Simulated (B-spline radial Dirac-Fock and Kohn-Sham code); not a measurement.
# Sg¹⁵⁺: L2-M45M45 lines in intermediate coupling

System: the Sg¹⁵⁺ ion, [Rn] 5f5 (tabulated as the ground configuration, which this calculation does not bear out).

Level of theory: ΔSCF Dirac-Fock with Breit, self-energy and vacuum polarisation, finite nucleus, configuration average; an atomic code on a B-spline grid. The two-hole levels come from diagonalising the Coulomb interaction among the jj configurations; intensities are independent-particle Coulomb rates. Kinetic energies are from the vacuum level. No correlation. Open outer shells are spectators and are not coupled to the holes.

```
kinetic energy (eV)  J  leading jj holes (weight)  leading LS term (weight)
            19985.2  0                M4M4 (1.00)                ³P0 (0.57)
            20021.3  2                M4M4 (1.00)                ³F2 (0.65)
            20351.1  4                M4M5 (1.00)                ¹G4 (0.82)
            20352.1  1                M4M5 (1.00)                ³P1 (1.00)
            20359.0  2                M4M5 (1.00)                ³P2 (0.51)
            20373.9  3                M4M5 (1.00)                ³F3 (1.00)
            20669.2  0                M5M5 (1.00)                ¹S0 (0.57)
            20700.3  2                M5M5 (1.00)                ¹D2 (0.48)
            20713.1  4                M5M5 (1.00)                ³F4 (0.82)
```

The intensity is shared as follows: 20351.1 eV 67.3 %, 20021.3 eV 18.3 %, 20373.9 eV 8.3 %, 19985.2 eV 1.5 %, 20700.3 eV 1.5 %, 20359.0 eV 1.2 %, 20352.1 eV 0.9 %, 20713.1 eV 0.8 %, 20669.2 eV 0.1 %.

The strongest line, by its leading LS label ¹G4, lies at 20351.1 eV. The mean weight of the leading component is 1.00 in jj and 0.71 in LS coupling, so jj labels describe these levels better.
